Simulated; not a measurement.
`[CH3][Al]([SiH3])[O][SiH3]` + `[OH][Mg][Cl]` → `[SiH3][O][Mg][Cl]` + `[CH3][AlH][O][SiH3]`  (cleavage of the Si–Al bond)

Program: an electronic-structure code. Geometries: PBE0-D4/def2-TZVP. ΔE: electronic, gas phase. CCSD(T)/CBS is the MP2 limit (def2-TZVPP, def2-QZVPP) plus CCSD(T) − MP2 in def2-TZVPP, frozen cores. Functionals use def2-TZVPP. B3LYP here is the variant with VWN-RPA as its local correlation; programs differ in this. For Mg outer-core shells are correlated without core-valence functions, which leaves a few kJ/mol of doubt a bond. One conformer a species, not always the lowest.

| species | B3LYP-D4 energy (Eh) |
| --- | --- |
| `[CH3][Al]([SiH3])[O][SiH3]` | -940.42798 |
| `[OH][Mg][Cl]` | -736.31441 |
| `[SiH3][O][Mg][Cl]` | -1027.09068 |
| `[CH3][AlH][O][SiH3]` | -649.69374 |

(1) Work out ΔE.

Largest T1 diagnostic among the species: 0.012.

Answers

(1) ΔE = (-1027.09068) + (-649.69374) − (-940.42798) − (-736.31441) = -0.04203 Eh = -1.14 eV. CCSD(T)/CBS gives -1.18 eV.

At CCSD(T), def2-SVP lies +0.03 eV from the extrapolated value and def2-TZVPP +0.01 eV. In def2-TZVPP, CCSD(T) changes the Hartree–Fock value by +0.29 eV (the triples alone add +0.04 eV) and MP2 changes it by +0.21 eV. From BLYP to BHLYP (50 % exact exchange), in def2-TZVPP and without D4, ΔE moves by −0.18 eV.

Wall times of runs on species here (4 to 14 atoms): CCSD(T)/def2-SVP single point (4 runs), 0.4 to 6 s each; PBE0-D4/def2-TZVP vibrational analysis (4 runs), 8.5 s to 3.6 min each. They ran on 2 to 4 threads of Arm Neoverse V1 (where recorded). Some hosts were shared, so the times are rough. The program was a development build.
